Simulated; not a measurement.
C3H6N2Si, SMILES N#CC/C=N/[SiH3].

The structure is a stationary point at ωB97X-D3(BJ)/def2-SVP. The structure was generated by enumeration; whether it is a known compound was not checked. Other conformers were not sampled.

Two levels are set side by side: PBE/def2-SVPD and PBE0/def2-SVPD. Energy differences of separate SCF runs at the same geometry; the states with an electron removed or added have multiplicity 2 and 2. Differences are taken from unrounded values.

| quantity | PBE0 | PBE | PBE minus PBE0 |
|---|---|---|---|
| vertical ionisation energy (eV) | 9.74 | 9.53 | -0.22 |
| vertical singlet–triplet gap (eV) | 3.68 | 3.70 | 0.02 |
